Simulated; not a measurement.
Geometry optimisation of CH6FNSi, SMILES `CN[SiH2]F`.

```yaml
crystal:
  periodic: [false, false, false]
  atoms:
    - {symbol: C, position_ang: [-0.065680, 1.180990, -0.731600]}
    - {symbol: N, position_ang: [-0.457080, -0.178550, -0.430940]}
    - {symbol: Si, position_ang: [0.193740, -1.116220, 0.843460]}
    - {symbol: F, position_ang: [1.786000, -0.917570, 0.734140]}
    - {symbol: H, position_ang: [0.984110, 1.306110, -0.477970]}
    - {symbol: H, position_ang: [-0.649040, 1.919780, -0.170930]}
    - {symbol: H, position_ang: [-0.192460, 1.376850, -1.798020]}
    - {symbol: H, position_ang: [-1.400850, -0.371650, -0.727390]}
    - {symbol: H, position_ang: [-0.113830, -2.502710, 0.544210]}
    - {symbol: H, position_ang: [-0.084920, -0.697030, 2.215060]}
basis:
  gaussian: {orbitals: def2-TZVP}
hamiltonian: {xc: pbe0, dispersion: d4}
relax: {f_tol: 0.005, max_steps: 150}
```

```sh
$ dft run in.yaml --threads 2 --pin off --events-out ev --progress --plain --max-ram 20480MiB --backend cpu
```

It prints (some lines left out):

```
Functional definition: PBE0
mean field -13214.93927528 eV, -485.6400609591 hartree, gradient 1.6e-5 eV, S^2 0.000000; 0 other end points of the search recorded, 0 dependent functions left out
relax step   1: F+E_penalty+E_count = -13215.07920830 eV  Δ(F+E_penalty+E_count) = +0.000e0 eV  max|allowed force component| = 8.918e-1 eV/Å  Δτ_max = 0.0000 Å  (27 SCF iters, accepted)
mean field -13214.99217115 eV, -485.6420048465 hartree, gradient 2.2e-5 eV, S^2 0.000000; 0 other end points of the search recorded, 0 dependent functions left out
relax step   2: F+E_penalty+E_count = -13215.13191685 eV  Δ(F+E_penalty+E_count) = -5.271e-2 eV  max|allowed force component| = 3.676e-1 eV/Å  Δτ_max = 0.0778 Å  (30 SCF iters, accepted)
mean field -13215.00955873 eV, -485.6426438283 hartree, gradient 2.2e-5 eV, S^2 0.000000; 0 other end points of the search recorded, 0 dependent functions left out
relax step   3: F+E_penalty+E_count = -13215.14934319 eV  Δ(F+E_penalty+E_count) = -1.743e-2 eV  max|allowed force component| = 1.788e-1 eV/Å  Δτ_max = 0.0750 Å  (30 SCF iters, accepted)
mean field -13215.03154443 eV, -485.6434517879 hartree, gradient 1.8e-5 eV, S^2 0.000000; 0 other end points of the search recorded, 0 dependent functions left out
relax step   4: F+E_penalty+E_count = -13215.17085144 eV  Δ(F+E_penalty+E_count) = -2.151e-2 eV  max|allowed force component| = 4.181e-1 eV/Å  Δτ_max = 0.1999 Å  (28 SCF iters, accepted)
mean field -13215.05644812 eV, -485.6443669814 hartree, gradient 8.0e-6 eV, S^2 0.000000; 0 other end points of the search recorded, 0 dependent functions left out
relax step   5: F+E_penalty+E_count = -13215.19530115 eV  Δ(F+E_penalty+E_count) = -2.445e-2 eV  max|allowed force component| = 2.192e-1 eV/Å  Δτ_max = 0.1997 Å  (29 SCF iters, accepted)
mean field -13215.05642544 eV, -485.6443661481 hartree, gradient 2.5e-5 eV, S^2 0.000000; 0 other end points of the search recorded, 0 dependent functions left out
relax step   6: F+E_penalty+E_count = -13215.19488923 eV  Δ(F+E_penalty+E_count) = +4.119e-4 eV  max|allowed force component| = 6.753e-1 eV/Å  Δτ_max = 0.1020 Å  (30 SCF iters, rejected (line search))
mean field -13215.06961212 eV, -485.6448507494 hartree, gradient 2.0e-5 eV, S^2 0.000000; 0 other end points of the search recorded, 0 dependent functions left out
relax step   7: F+E_penalty+E_count = -13215.20833477 eV  Δ(F+E_penalty+E_count) = -1.303e-2 eV  max|allowed force component| = 1.788e-1 eV/Å  Δτ_max = 0.0501 Å  (30 SCF iters, accepted)
mean field -13215.08082178 eV, -485.6452626969 hartree, gradient 2.1e-5 eV, S^2 0.000000; 0 other end points of the search recorded, 0 dependent functions left out
relax step   8: F+E_penalty+E_count = -13215.21939060 eV  Δ(F+E_penalty+E_count) = -1.106e-2 eV  max|allowed force component| = 7.340e-2 eV/Å  Δτ_max = 0.0998 Å  (28 SCF iters, accepted)
mean field -13215.09051411 eV, -485.6456188835 hartree, gradient 2.3e-5 eV, S^2 0.000000; 0 other end points of the search recorded, 0 dependent functions left out
relax step   9: F+E_penalty+E_count = -13215.22893587 eV  Δ(F+E_penalty+E_count) = -9.545e-3 eV  max|allowed force component| = 2.623e-1 eV/Å  Δτ_max = 0.1463 Å  (29 SCF iters, accepted)
mean field -13215.09664698 eV, -485.6458442622 hartree, gradient 2.0e-5 eV, S^2 0.000000; 0 other end points of the search recorded, 0 dependent functions left out
relax step  10: F+E_penalty+E_count = -13215.23499157 eV  Δ(F+E_penalty+E_count) = -6.056e-3 eV  max|allowed force component| = 2.808e-1 eV/Å  Δτ_max = 0.1000 Å  (29 SCF iters, accepted)
mean field -13215.10868379 eV, -485.6462866069 hartree, gradient 8.2e-6 eV, S^2 0.000000; 0 other end points of the search recorded, 0 dependent functions left out
relax step  11: F+E_penalty+E_count = -13215.24729847 eV  Δ(F+E_penalty+E_count) = -1.231e-2 eV  max|allowed force component| = 3.764e-1 eV/Å  Δτ_max = 0.2000 Å  (28 SCF iters, accepted)
mean field -13215.10920242 eV, -485.6463056663 hartree, gradient 2.0e-5 eV, S^2 0.000000; 0 other end points of the search recorded, 0 dependent functions left out
relax step  12: F+E_penalty+E_count = -13215.24768793 eV  Δ(F+E_penalty+E_count) = -3.895e-4 eV  max|allowed force component| = 2.502e-1 eV/Å  Δτ_max = 0.0740 Å  (30 SCF iters, accepted)
mean field -13215.11401860 eV, -485.6464826575 hartree, gradient 2.1e-5 eV, S^2 0.000000; 0 other end points of the search recorded, 0 dependent functions left out
relax step  13: F+E_penalty+E_count = -13215.25257958 eV  Δ(F+E_penalty+E_count) = -4.892e-3 eV  max|allowed force component| = 1.409e-1 eV/Å  Δτ_max = 0.0591 Å  (30 SCF iters, accepted)
mean field -13215.11505564 eV, -485.6465207681 hartree, gradient 2.1e-5 eV, S^2 0.000000; 0 other end points of the search recorded, 0 dependent functions left out
relax step  14: F+E_penalty+E_count = -13215.25361694 eV  Δ(F+E_penalty+E_count) = -1.037e-3 eV  max|allowed force component| = 2.673e-2 eV/Å  Δτ_max = 0.0134 Å  (30 SCF iters, accepted)
mean field -13215.11511472 eV, -485.6465229390 hartree, gradient 2.1e-5 eV, S^2 0.000000; 0 other end points of the search recorded, 0 dependent functions left out
relax step  15: F+E_penalty+E_count = -13215.25363858 eV  Δ(F+E_penalty+E_count) = -2.163e-5 eV  max|allowed force component| = 9.857e-3 eV/Å  Δτ_max = 0.0044 Å  (31 SCF iters, accepted)
mean field -13215.11511809 eV, -485.6465230630 hartree, gradient 2.1e-5 eV, S^2 0.000000; 0 other end points of the search recorded, 0 dependent functions left out
relax step  16: F+E_penalty+E_count = -13215.25365442 eV  Δ(F+E_penalty+E_count) = -1.584e-5 eV  max|allowed force component| = 1.896e-3 eV/Å  Δτ_max = 0.0024 Å  (32 SCF iters, accepted)
mean field -13215.11511809 eV, -485.6465230630 hartree, gradient 6.2e-5 eV, S^2 0.000000; 1 other end points of the search recorded, 0 dependent functions left out
Total energy: -13215.25368503 eV, -485.6516153042 hartree
Atom 0 at    -0.203971     1.252087    -0.611492 Å, force    -0.000259     0.000081     0.000140 eV/Å
Atom 1 at    -0.508453    -0.137089    -0.336908 Å, force     0.001895    -0.000936     0.001235 eV/Å
Atom 2 at     0.317282    -1.126011     0.761528 Å, force    -0.001417     0.000634     0.000397 eV/Å
Atom 3 at     1.748636    -1.647757     0.252969 Å, force     0.000531    -0.000476    -0.000407 eV/Å
Atom 4 at     0.355271     1.674202     0.226745 Å, force    -0.000367    -0.000379    -0.000439 eV/Å
Atom 5 at    -1.118163     1.842257    -0.722121 Å, force     0.000068     0.000661    -0.000011 eV/Å
Atom 6 at     0.403523     1.385828    -1.513463 Å, force    -0.000325     0.000235    -0.000304 eV/Å
Atom 7 at    -1.096293    -0.571410    -1.030348 Å, force     0.000024    -0.000009     0.000002 eV/Å
Atom 8 at    -0.503544    -2.335802     0.992476 Å, force     0.000168     0.000248    -0.000297 eV/Å
Atom 9 at     0.605702    -0.336305     1.980634 Å, force    -0.000318    -0.000058    -0.000316 eV/Å
Dipole moment:    -0.334511     0.243895    -0.167813 e Å
```

Hardware: 2 threads of an AMD EPYC 7R13 on a shared host. Wall time 40 s, peak host memory 0.38 GiB.
